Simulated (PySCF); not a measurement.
## Shieldings and the share of exact exchange

Molecule: `BrB(CC)Cl`, C2H5BBrCl.

Cartesian coordinates in Å; atom numbers follow the order of the lines, from 1:
```xyz
10

C    -1.3826    0.0791    0.1576
C    -0.1124   -0.5706   -0.3731
B     1.1942    0.2848   -0.3616
Cl    1.2371    1.9222    0.2554
Br    2.8261   -0.4569   -1.0434
H    -1.2638    0.3968    1.2044
H    -1.6464    0.9764   -0.4223
H    -2.2366   -0.6123    0.1118
H    -0.2457   -0.9214   -1.4137
H     0.1227   -1.5006    0.1793
```

GIAO shieldings (ppm, equivalent atoms averaged) in PySCF 2.14 on the PBE0-D3(BJ)/def2-SVP geometry, basis pcSseg-2, gas phase, non-relativistic:

```csv
functional,exact exchange (%),σ(C2),σ(B3),σ(Cl4),σ(Br5)
BLYP,0,143.8,12.7,595.5,1996.7
BP86,0,148.3,18.1,599.5,2010.0
PBE,0,148.2,17.0,598.2,2007.9
B3LYP,20,150.0,17.6,628.7,2074.4
PBE0,25,155.4,22.8,640.4,2106.0
mPW1PW91,25,154.9,22.8,640.9,2105.3
HF,100,168.5,41.3,744.0,2337.4
```

Q: Fit each shielding as a line in the percentage of exact exchange.

A: σ(C2) = 147.4 + 0.22 x (rms 2.0 ppm); σ(B3) = 15.5 + 0.26 x (rms 2.0 ppm); σ(Cl4) = 599.8 + 1.46 x (rms 3.0 ppm); σ(Br5) = 2010.3 + 3.33 x (rms 8.7 ppm). The functionals also differ in their semilocal parts, which the line can't hold; Hartree–Fock has no correlation at all.

Q: What does the line predict for BHandHLYP (50 %), and what does the run give?

A: σ(C2): 158.4 predicted, 157.5 computed; σ(B3): 28.5 predicted, 25.4 computed; σ(Cl4): 672.8 predicted, 674.5 computed; σ(Br5): 2176.8 predicted, 2179.7 computed ppm.

Run times: 8 timed runs behind this (inputs of 10 atoms) needed 29 to 66 s of wall time each (median 50 s), on one thread of Arm Neoverse V1 or Arm Neoverse V2. For example: BHandHLYP/pcSseg-2 NMR shielding, 29 s; PBE0/pcSseg-2 NMR shielding, 31 s; BP86/pcSseg-2 NMR shielding, 60 s; B3LYP/pcSseg-2 NMR shielding, 66 s. The times give a sense of scale, and aren't a controlled comparison. The hosts were shared with other jobs, which can slow a run.
